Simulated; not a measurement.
Bk II, 96 electrons, occupied as [Xe] 4f14 5d10 5f9 6s1 6p6 7s1 6d1 (not the ground configuration). All-electron calculation, Dirac Kohn-Sham, B86b exchange with PBE correlation, spin-unpolarised, spherical densities, finite nucleus; open shells fill j = l - 1/2 first; Fermi nuclear charge, rms radius 5.82 fm (estimated from 0.836 A^(1/3) + 0.57 fm). Program: a radial shooting solver on a logarithmic mesh with Libxc functionals.

Radial electron density D(r) = 4 pi r^2 rho(r):

| r (bohr) | D(r) (e/bohr) |
|---|---|
| 0.001141 | 36.05 |
| 0.001338 | 43.59 |
| 0.001571 | 52.32 |
| 0.001828 | 61.76 |
| 0.002146 | 72.87 |
| 0.002518 | 85.04 |
| 0.002955 | 98.00 |
| 0.003468 | 111.3 |
| 0.004069 | 124.3 |
| 0.004737 | 135.6 |
| 0.005559 | 145.4 |
| 0.006524 | 152.2 |
| 0.007656 | 155.3 |
| 0.008984 | 154.3 |
| 0.01046 | 150.0 |
| 0.01227 | 143.5 |
| 0.0144 | 137.5 |
| 0.0169 | 135.1 |
| 0.01984 | 139.0 |
| 0.02309 | 149.3 |
| 0.0271 | 165.2 |
| 0.0318 | 181.0 |
| 0.03732 | 189.8 |
| 0.04379 | 186.9 |
| 0.05098 | 174.6 |
| 0.05983 | 159.8 |
| 0.07021 | 154.6 |
| 0.08239 | 164.5 |
| 0.09669 | 181.0 |
| 0.1135 | 186.5 |
| 0.1321 | 170.8 |
| 0.155 | 141.0 |
| 0.1819 | 120.6 |
| 0.2135 | 123.4 |
| 0.2505 | 136.4 |
| 0.2916 | 134.4 |
| 0.3422 | 108.8 |
| 0.4016 | 74.95 |
| 0.4713 | 53.43 |
| 0.5531 | 47.38 |
| 0.6439 | 45.74 |
| 0.7556 | 39.88 |
| 0.8867 | 30.55 |
| 1.041 | 22.13 |
| 1.221 | 16.33 |
| 1.422 | 12.34 |
| 1.668 | 8.712 |
| 1.958 | 5.579 |
| 2.297 | 3.265 |
| 2.696 | 1.841 |
| 3.164 | 1.058 |
| 3.683 | 0.6330 |
| 4.322 | 0.3454 |
| 5.072 | 0.1615 |
| 5.952 | 0.06059 |
| 6.985 | 0.01729 |
| 8.131 | 0.003888 |
| 9.542 | 0.0005624 |

D(r) has 4 maxima, at r = 0.00797, 0.0388, 0.109, 0.267 bohr, and minima at 0.0168, 0.0685, 0.192 bohr, inside which lie 2.11, 10.83, 30.25 electrons.

The calculation behind this took 0.24 s of wall time on one thread (processor not recorded).
